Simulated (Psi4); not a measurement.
C₃H₇O, charge -1, singlet, at a GFN2-xTB geometry (a state made from the parent by changing its charge) (a gas-phase anion, which may not be bound at this level); HF/6-31G, TDHF (Psi4 1.11).

Psi4 was given this input:
```
memory 2 GB

molecule {
-1 1
  C    -1.12522259   -0.86560258   -0.00760134
  C    -0.07525978    0.29494303   -0.23645584
  C     1.34098232   -0.40914847   -0.22319369
  O    -0.19014190    1.30049752    0.57835338
  H    -0.98579335   -1.28993852    0.98645960
  H    -1.02208543   -1.65788968   -0.75398064
  H    -2.13198586   -0.45380093   -0.06504679
  H    -0.22554345    0.57842785   -1.35538482
  H     1.53033559   -0.82424429    0.76650296
  H     1.40237781   -1.20916126   -0.96592399
  H     2.11083012    0.33147478   -0.43594810
symmetry c1
}

set basis 6-31g
set puream true
set save_jk true
set tdscf_states [5]
set tdscf_tda false
set d_convergence 1e-8

energy('td-scf')
print_variables()
```

What the program printed (banner, timings and long lists left out):

```
   => Loading Basis Set <=

    Name: 6-31G
    Role: ORBITAL
    Keyword: BASIS

         ---------------------------------------------------------
                                   SCF
               by Justin Turney, Rob Parrish, Andy Simmonett
                          and Daniel G. A. Smith
                              RHF Reference
         ---------------------------------------------------------

  ==> Geometry <==

    Molecular point group: c1
    Full point group: C1

    Geometry (in Angstrom), charge = -1, multiplicity = 1:

       Center              X                  Y                   Z               Mass
    ------------   -----------------  -----------------  -----------------  -----------------
         C           -1.113844677664    -0.941523541024    -0.038187667652    12.000000000000
         C           -0.063881867664     0.219022068976    -0.267042167652    12.000000000000
         C            1.352360232336    -0.485069431024    -0.253780017652    12.000000000000
         O           -0.178763987664     1.224576558976     0.547767052348    15.994914619570
         H           -0.974415437664    -1.365859481024     0.955873272348     1.007825032230
         H           -1.010707517664    -1.733810641024    -0.784566967652     1.007825032230
         H           -2.120607947664    -0.529721891024    -0.095633117652     1.007825032230
         H           -0.214165537664     0.502506888976    -1.385971147652     1.007825032230
         H            1.541713502336    -0.900165251024     0.735916632348     1.007825032230
         H            1.413755722336    -1.285082221024    -0.996510317652     1.007825032230
         H            2.122208032336     0.255553818976    -0.466534427652     1.007825032230

  Running in c1 symmetry.

  Rotational constants: A =      0.29711  B =      0.27632  C =      0.16288 [cm^-1]
  Rotational constants: A =   8907.08111  B =   8283.73805  C =   4883.03609 [MHz]
  Nuclear repulsion =  125.542510945145807

  Charge       = -1
  Multiplicity = 1
  Electrons    = 34
  Nalpha       = 17
  Nbeta        = 17

  ==> Algorithm <==

  SCF Algorithm Type is DF.
  DIIS enabled.
  MOM disabled.
  Fractional occupation disabled.
  Guess Type is SAD.
  Energy threshold   = 1.00e-06
  Density threshold  = 1.00e-08
  Integral threshold = 1.00e-12

  ==> Primary Basis <==

  Basis Set: 6-31G
    Blend: 6-31G
    Number of shells: 34
    Number of basis functions: 50
    Number of Cartesian functions: 50
[...]
  @DF-RHF Final Energy:  -192.39073833437513
    Total Energy =                       -192.3907383343751292
Excited State    1 (1 A):   0.29404 au   154.96 nm f = 0.0060
[...]
     16a  ->  18a    -0.931549 (86.778%)
     16a  ->  19a     0.146637 ( 2.150%)
     16a  ->  22a     0.255331 ( 6.519%)

Excited State    2 (1 A):   0.30072 au   151.52 nm f = 0.0544
  Sums of squares: Xssq =  1.001717e+00; Yssq =  1.717093e-03; Xssq - Yssq =  1.000000e+00
     17a  ->  18a    -0.906355 (82.148%)
     17a  ->  19a     0.154915 ( 2.400%)
     17a  ->  21a    -0.152769 ( 2.334%)
     17a  ->  22a     0.319748 (10.224%)

Excited State    3 (1 A):   0.34264 au   132.98 nm f = 0.0130
  Sums of squares: Xssq =  1.000583e+00; Yssq =  5.827857e-04; Xssq - Yssq =  1.000000e+00
     14a  ->  19a     0.102064 ( 1.042%)
     16a  ->  18a     0.184995 ( 3.422%)
     16a  ->  19a     0.885531 (78.417%)
     16a  ->  22a     0.185165 ( 3.429%)
     16a  ->  27a    -0.109737 ( 1.204%)
     17a  ->  20a     0.282976 ( 8.008%)
     17a  ->  24a    -0.114817 ( 1.318%)

Excited State    4 (1 A):   0.34866 au   130.68 nm f = 0.1583
  Sums of squares: Xssq =  1.001082e+00; Yssq =  1.081507e-03; Xssq - Yssq =  1.000000e+00
     16a  ->  20a    -0.433569 (18.798%)
     17a  ->  18a    -0.270247 ( 7.303%)
     17a  ->  19a    -0.753125 (56.720%)
     17a  ->  22a    -0.337817 (11.412%)
     17a  ->  27a     0.120003 ( 1.440%)

Excited State    5 (1 A):   0.35233 au   129.32 nm f = 0.0019
  Sums of squares: Xssq =  1.000815e+00; Yssq =  8.149970e-04; Xssq - Yssq =  1.000000e+00
     14a  ->  21a     0.106793 ( 1.140%)
     16a  ->  21a     0.925795 (85.710%)
     16a  ->  22a    -0.147968 ( 2.189%)
     16a  ->  27a    -0.135082 ( 1.825%)
     17a  ->  23a    -0.166378 ( 2.768%)

******************************************************************************************
**********                               WARNING                                **********
**********       The names of excited state variables changed between 1.5       **********
**********     and 1.6. For a quick solution, remove the symmetry specifier     **********
**********   from the variable name. For full details, see 'Notes on Psivars'   **********
**********                        in the documentation.                         **********
******************************************************************************************

  Variable Map:
  ----------------------------------------------------------------------------
[...]
  Array Variable Map:
  ----------------------------------------------------------------------------
[...]
[...]
```
